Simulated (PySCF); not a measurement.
Calibrating a computed deprotonation enthalpy (ΔH)

These are calculated values, ωB97X-D3(BJ)/ma-def2-TZVP in PySCF (grid level 2) at geometries from PBE0-D3(BJ)/ma-def2-SVP. The prefix ma- adds one diffuse s and one diffuse p function on all atoms but H. ωB97X-D3(BJ) is ωB97X-V with D3(BJ) in place of VV10. Thermal corrections: PBE0-D3(BJ)/ma-def2-SVP frequencies, unscaled, ideal gas at 298.15 K and 1 bar, quasi-RRHO entropy.

```
                             molecule  computed / kJ/mol  measured / kJ/mol
       bromoform, `BrC(Br)Br` (CHBr3)               1498               1463
      chloroform, `ClC(Cl)Cl` (CHCl3)               1522                  ?
propargyl chloride, `C#CCCl` (C3H3Cl)               1553               1540
     dibromomethane, `BrCBr` (CH2Br2)               1566               1544
     allyl bromide, `C=CCBr` (C3H5Br)               1594               1570
 chlorofluoromethane, `FCCl` (CH2ClF)               1623               1615
        methyl bromide, `CBr` (CH3Br)               1656               1652
       methyl chloride, `CCl` (CH3Cl)               1673               1671
```

Problem. Fit a straight line to the complete rows and predict the measured value of chloroform, `ClC(Cl)Cl` (CHCl3).

Solution. measured = -294.0 + 1.175·computed (7 points, rms 5 kJ/mol, correlation 0.997). At 1522 this gives 1494 kJ/mol; the measured value is 1496 kJ/mol, so the fit is off by 2.

Measured values: NIST Chemistry WebBook, evaluated or the median of agreeing entries.

bromoform, chloroform: the gap is larger than usual, and may come from another state, site, conformer or species, from the functional or basis, or from an outlying measurement.

(chloroform) Hardware: 1 thread of Arm Neoverse V2, shared with other jobs. Command: `OMP_NUM_THREADS=1 python redox_run.py task.json out`. Structures, frequencies and single points: 110 s.
